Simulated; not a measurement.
Reaction (formal exchange of groups at the Se–C bond): `OC(F)([SiH3])[SeH]` + `[CH3][Zn][F]` → `[F][Zn][CH2][SeH]` + `OC(F)[SiH3]`

Program: an electronic-structure code. Geometries: PBE0-D4/def2-TZVP. ΔE: electronic, gas phase. CBS: MP2 limit from def2 TZ/QZ plus the TZ coupled-cluster correction, frozen cores. DFT in def2-TZVPP. For Se outer-core shells are correlated without core-valence functions, which leaves a few kJ/mol of doubt a bond. Scalar relativity is left out up to krypton. One conformer a species, not always the lowest.

`OC(F)([SiH3])[SeH]`:

Cartesian coordinates in Å:
```
O -0.599 -1.263 1.197
C 0.021 -0.137 0.705
F 1.297 -0.041 1.238
Si 0.151 -0.056 -1.203
Se -1.086 1.344 1.388
H -0.194 -2.044 0.802
H 0.819 1.207 -1.594
H -1.212 -0.146 -1.775
H 0.960 -1.227 -1.646
H -0.157 2.365 0.887
```

`[CH3][Zn][F]`:

Cartesian coordinates in Å:
```
C 0.019 -0.520 0.527
Zn -0.031 0.823 -0.834
F -0.077 2.055 -2.083
H -0.046 -0.061 1.515
H -0.816 -1.212 0.408
H 0.951 -1.086 0.467
```

`[F][Zn][CH2][SeH]`:

Cartesian coordinates in Å:
```
F -1.240 -0.239 3.141
Zn -0.678 -0.240 1.485
C -0.081 -0.273 -0.340
Se 1.111 1.235 -0.671
H 0.451 -1.207 -0.527
H -0.944 -0.209 -1.002
H 1.380 0.933 -2.087
```

`OC(F)[SiH3]`:

Z-matrix (Å, degrees):
```
C
F 1 1.398
Si 1 1.913 2 108.7
O 1 1.377 2 110.0 3 -119.2
H 1 1.099 2 104.9 3 120.5
H 3 1.484 1 108.2 2 56.3
H 3 1.485 1 108.8 2 175.4
H 3 1.482 1 108.9 2 -64.0
H 4 0.963 1 109.6 2 -70.3
```

```csv
level,ΔE (kcal/mol)
r2SCAN-D4,4.7
B97M-V,4.3
PBE-QIDH,1.9
revPBE,2.8
CCSD(T)/def2-SVP,1.5
MP2/def2-TZVPP,2.7
HF/CBS(def2),-3.0
CCSD/CBS(def2),1.6
```

Q: What does CCSD(T)/CBS give? (An estimate is asked.)

A: The calculation gave: +2.6 kcal/mol. The listed levels differ from it by 2.1, 1.7, -0.7, 0.2, -1.1, 0.1, -5.6, -1.0 kcal/mol.

Largest T1 diagnostic among the species: 0.016.

At CCSD(T), def2-SVP lies −1.1 kcal/mol from the extrapolated value and def2-TZVPP −0.4 kcal/mol. The D4 term adds +1.4 kcal/mol with B3LYP and +0.7 kcal/mol with PBE0; it sums over pairs of atoms, weighted by their polarisabilities, and B3LYP, whose exchange is more repulsive, gets the larger term.

B3LYP here is the variant with VWN-RPA as its local correlation; programs differ in this.

CCSD(T)/CBS has its own doubt, a few kJ/mol and more with outer-core shells, so smaller differences from it don't rank the levels.

Wall-clock times of runs on species here (6 to 10 atoms): PBE0-D4/def2-TZVPP single point (4 runs), 0.75 to 3.8 s each; r2SCAN-D4/def2-TZVPP single point (4 runs), 1.4 to 6 s each; CCSD(T)/def2-SVP single point (2 runs), 3.5 to 9.5 s each; PBE0-D4/def2-TZVP relaxation (4 runs), 5.5 to 42 s each; PBE0-D4/def2-TZVP vibrational analysis (4 runs), 15 s to 2.7 min each; CCSD(T)/def2-TZVPP single point (2 runs), 1.7 to 3.1 min each. They ran on 2 to 4 threads of various AMD EPYC, Arm Neoverse and Intel Xeon processors (where recorded). Some hosts were shared, so the times are rough. The program was a development build.
